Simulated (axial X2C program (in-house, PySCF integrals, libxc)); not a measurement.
Curves of LvF by EOM-IP-CCSD

Calculated with an axial X2C code built on PySCF integrals: two-component X2C with atomic mean-field Coulomb and Gaunt terms, Gaussian nuclei, basis Lv dyall-acv3z, F dyall-av3z with contracted cores.

Energies in eV from the lowest point of the lowest state; states are followed by energy order within each Ω. Reference: LvF⁻, 14 electrons correlated in 94 virtual spinors with an MP2 remainder; levels at this size can be off by some tenths of an eV. Masses 293.000 and 18.998 u.

```
R (Å)  (1)Ω=3/2  (2)Ω=3/2
2.198    0.0245    5.8855
2.293    0.0000    5.3826
2.389    0.0775    4.9855
2.497    0.2415    4.6658
2.604    0.4533    4.4428
2.747    0.7709    4.2454
```

(1) Fit the curves (1)Ω=3/2 near their minima.

For LvF⁻ at CCSD, and between the minima:

Re = 2.414 Å, ωe = 311.1 cm⁻¹; removing the electron costs 1.135 eV without zero-point terms.

No minimum in range: (2)Ω=3/2; the order of states may turn beyond it. T1 of the reference reaches 0.017 (Lee–Taylor). Curves followed by order can swap character. Number of frozen shells: Lv 6 s, 5 p, 4 d, 2 f; F 1 s. Roots with under 60 % one-particle weight at any point are counted in the labels but not shown, and the list ends where the roots sought for some Ω run out; states that need a further excitation are missing and may lie low or lowest. Curves with a minimum but no constants failed the fit check.

## Answers

(1) At EOM-IP-CCSD from LvF⁻ (the fit fixes ωe to about one per cent; ωe of higher roots by this method can be off by ten per cent):

| state | Te (cm⁻¹) | Re (Å) | ωe (cm⁻¹) |
| --- | --- | --- | --- |
| (1)Ω=3/2 | 0 | 2.264 | 438.2 |

Timing: 7 timed runs behind this (inputs of 2 atoms) needed 14 s to 2.3 min of wall time each (median 16 s), on one thread of Intel Xeon at 2.3 GHz. The hosts were shared, so the times are rough.
